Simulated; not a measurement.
Reactions of C₂H₆AlF (`[CH3][Al]([CH3])[F]`).

Gas-phase electronic energies from the program, PBE0-D4/def2-TZVP geometries. CCSD(T)/CBS adds triple-zeta CCSD(T) − MP2 to the extrapolated MP2 energy (def2 sets, frozen cores). This one scheme is used for every species, atoms too. No spin–orbit coupling; open shells (•) take unrestricted orbitals. def2 core potentials past Kr. For I, Sn outer-core shells are correlated without core-valence functions, so the limit isn't a true one: a few kJ/mol of doubt a bond, and 10 to 20 or more in all where bonds break to atoms. Each species was taken in one conformer, which may not be the lowest.

Problem. Order these by ΔE at CCSD(T)/CBS, lowest first. (An estimate is asked.)
A. `[CH3][Al]([CH3])[F]` + H₂ → `[CH3][AlH][CH3]` + H–F
B. `[CH3][Al]([CH3])[F]` + `[SiH3][Al]([Cl])[SnH3]` → `[CH3][Al]([CH3])[SnH3]` + `[F][Al]([SiH3])[Cl]`
C. `[CH3][Al]([CH3])[F]` + HI → `[CH3][Al]([F])[I]` + CH₄
D. `[CH3][Al]([CH3])[F]` + `CS[SiH3]` → `[CH3][Al]([F])[S][SiH3]` + `CC`
E. `[CH3][Al]([CH3])[F]` → `[CH2][Al]([CH3])[F]`• + H•
F. `[CH3][Al]([CH3])[F]` + `OB(O)S` → `[CH3][Al]([CH3])[S]B(O)O` + H–F
G. `[CH3][Al]([CH3])[F]` + `FCI` → `[CH3][Al]([F])[I]` + `CCF`
H. `[CH3][Al]([CH3])[F]` → `[CH3][AlH][CH2]F`

Solution. G (-1.84 eV), C (-1.68 eV), D (-1.36 eV), B (+0.09 eV), F (+0.75 eV), A (+1.87 eV), H (+3.34 eV), E (+4.58 eV).

Largest T1 diagnostic: 0.013, for `[SiH3][Al]([Cl])[SnH3]`.

Wall times of runs on species here (2 to 15 atoms): PBE0-D4/def2-TZVP relaxation (19 runs), 0.15 s to 2 min each on 2 to 4 threads, plus one NVIDIA H100 GPU for one of the runs; PBE0-D4/def2-TZVP vibrational analysis (16 runs), 0.15 s to 2.5 min each on 2 to 4 threads. They ran on various AMD EPYC and Arm Neoverse processors (where recorded). Some hosts and some GPUs were shared, and the program was a development build.
